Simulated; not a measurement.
Species: the barium ion Ba13+. Configuration: [Ar] 3d9 4s2 4p6 4d8 (not the ground configuration). All-electron calculation, scalar-relativistic Kohn-Sham, PBE, spin-polarised, spherical densities, finite nucleus; open shells are filled with parallel spins first (spin-orbit coupling, left out, can overturn this in heavy ions); Fermi nuclear charge, rms radius 4.8378 fm. Program: a radial shooting solver on a logarithmic mesh with Libxc functionals.

Normalised radial functions P(r) = r R(r), r in bohr:

r	4s up
0.002148	0.1473
0.003129	0.1952
0.004557	0.2511
0.006637	0.3081
0.009666	0.3504
0.01408	0.3483
0.0205	0.2590
0.02986	0.0444
0.04349	-0.2771
0.06335	-0.5498
0.09153	-0.4793
0.1333	0.1168
0.1942	0.7976
0.2828	0.5683
0.4118	-0.6885
0.5998	-1.4794
0.8736	-0.9637
1.272	-0.2423
1.853	-0.0191

4s up: eigenvalue -483.52 eV, 3 radial nodes at r = 0.0316, 0.126, 0.341 bohr, <r> = 0.649 bohr, 90 % of the charge inside 0.927 bohr.

Timing: the run behind this took 0.26 s of wall time on one thread (processor not recorded).
